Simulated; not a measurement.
All-electron atom: Ir in [Xe] 4f14 5d7 6s1 6d1 (not the ground configuration).

Calculated with a radial shooting solver on a logarithmic mesh with Libxc functionals: scalar-relativistic Kohn-Sham, revPBE, spin-polarised, spherical densities, finite nucleus; open shells are filled with parallel spins first (spin-orbit coupling, left out, can overturn this in heavy ions); Fermi nuclear charge, rms radius 5.4032 fm.

Energy parts (eV):
total: -485022.82
kinetic: 538995.30
electron-nucleus: -1202955.56
Hartree: 188361.04
exchange-correlation: -9423.60

Orbitals (lengths in bohr, moments of r in powers of bohr):
orbital  occ.  eigenvalue (eV)      <r^2>      <r>
1s up       1        -76107.19  0.0004196  0.01744
1s down     1        -76107.18  0.0004196  0.01744
2s up       1        -13318.88   0.006418  0.07362
2s down     1        -13318.69   0.006418  0.07362
2p up       3        -11574.18   0.005364  0.06624
2p down     3        -11574.03   0.005363  0.06624
3s up       1        -3119.080    0.04148   0.1905
3s down     1        -3119.008    0.04148   0.1905
3p up       3        -2608.662    0.04243   0.1913
3p down     3        -2608.582    0.04243   0.1913
3d up       5        -2046.141    0.03516   0.1733
3d down     5        -2046.004    0.03516   0.1733
4s up       1        -669.3934     0.2023   0.4234
4s down     1        -669.2077     0.2023   0.4234
4p up       3        -501.9304     0.2307   0.4505
4p down     3        -501.7570     0.2307   0.4505
4d up       5        -296.0462     0.2648   0.4784
4d down     5        -295.8436     0.2646   0.4783
5s up       1        -103.5566      1.079   0.9805
5s down     1        -102.1564      1.069   0.9762
4f up       7         -67.2761     0.3526   0.5361
4f down     7         -66.9535     0.3496   0.5343
5p up       3         -60.5713      1.464    1.137
5p down     3         -58.7556      1.445    1.130
5d up       5         -13.1042      3.285    1.667
6s up       1         -11.1909      8.055    2.669
5d down     2         -10.7153      3.347    1.674
6s down     0          -9.1171      8.906    2.795
6p up       0          -4.6303      15.74    3.685
6p down     0          -3.3951      18.81    4.042
7s up       0          -1.8492      78.44    8.416
6d up       1          -0.8064      112.3    9.989

The highest occupied level is 6d up at -0.806 eV. The configuration is held as typed, so some empty levels lie below it. Summed over all electrons, <r^2> = 164.4 bohr^2, which gives a Langevin (diamagnetic) susceptibility term of -130 x 10^-6 cm^3/mol. The spin density at the nucleus is 124.1 e/bohr^3 (1s 0.3, 2s -1.4, 3s 0.1, 4s 1.9, 5s -15.8, 6s 139.0). The density falls to 0.001 e/bohr^3 at r = 4.14 bohr. The electron density at the nucleus is 1.949e+06 e/bohr^3 (large components only).

Run time: the run behind this took 0.44 s of wall time on one thread (processor not recorded).
